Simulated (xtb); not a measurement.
C$_{4}$F$_{5}$ (SMILES FC1=[C]C(F)(F)C1(F)F), doublet, from a rough starting geometry.

Input for xtb:
```
$ xtb mol.xyz --gfn 2 --uhf 1 --opt vtight --json

# file mol.xyz
9

F      2.55455832    -0.23482417    -0.30038937
C      1.17254271    -0.35857192    -0.22459581
C      0.36026691    -1.32062733    -0.33839016
C     -0.92068423    -0.46180686    -0.06454395
F     -1.59213306    -0.87586677     1.04034619
F     -1.79351614    -0.35780235    -1.00517992
C      0.07380510     0.66985750     0.12678990
F     -0.05895920     1.73428331    -0.65360423
F      0.13156555     1.16710063     1.42131271
```

**Question.** Give the total energy at the end of the optimisation at the level GFN2-xTB (xtb).

**Answer.** -32.048034 Ha

**Question.** Predict the dipole moment from GFN2-xTB.

**Answer.** 1.11 D
